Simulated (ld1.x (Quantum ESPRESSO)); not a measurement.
# Pseudopotential generation for Th: PAW, PBE, scalar-relativistic.

```
Element                 : thorium (Th)
Generator               : ld1.x (Quantum ESPRESSO) 7.5
Type                    : PAW
Functional              : PBE
Relativity              : scalar-relativistic
Frozen core             : [Xe] 4f14 5d10
Valence charge          : 12
Reference configuration : 5f0 6s2 6p6 6d2 7s2 7p0
Partial waves           : 6s (bound): rcut 2.20, rcutus 2.35 bohr; 7s (bound): rcut 2.20, rcutus 2.35 bohr; 6p (bound): rcut 2.40, rcutus 3.05 bohr; 7p (bound, empty): rcut 2.40, rcutus 3.05 bohr; 6d (bound): rcut 3.55, rcutus 4.25 bohr; 6d channel at 1.3 Ry: rcut 3.55, rcutus 4.25 bohr; 5f (bound, empty): rcut 1.60, rcutus 2.05 bohr; 5f channel at 4.7 Ry: rcut 1.60, rcutus 2.05 bohr
Local potential         : all-electron potential smoothed inside 2.25 bohr (lloc = -2)
Core correction         : a·sin(br)/r model core, default radius (ld1.x builds one for every PAW set, though the input has nlcc=.false.)
Augmentation charge     : BESSEL, radius 1.50 bohr
```

What the tests gave:

| Item | Value |
| --- | --- |
| Cutoffs needed | 12 Ry and 18 Ry (the cutoffs (Ry, on a coarse ladder) from which the occupation-weighted sum of valence levels, in a spherical-Bessel basis at the reference potential, stays within 10 and 1 mRy of its value at 400 Ry) The cutoffs count occupied waves only; the empty 5f level needs 30 Ry at the loose tolerance. |
| Ghost test | no extra level below or beside the all-electron valence levels (s, p, d, f tested) (spherical-Bessel basis up to 400 Ry, 20 bohr box) |
| Configuration tests | 1 of 7 tests not solved or not reliable; not counted: 5f0 6s2 6p6 6d1 7s0 7p0 (pseudo-atom not self-consistent, printed error +35 meV) |
| Lowest eigenvalue of the overlap operator | 0.03 (p channel) |

Generation and tests took about 5.4 s on one core of a shared server CPU.
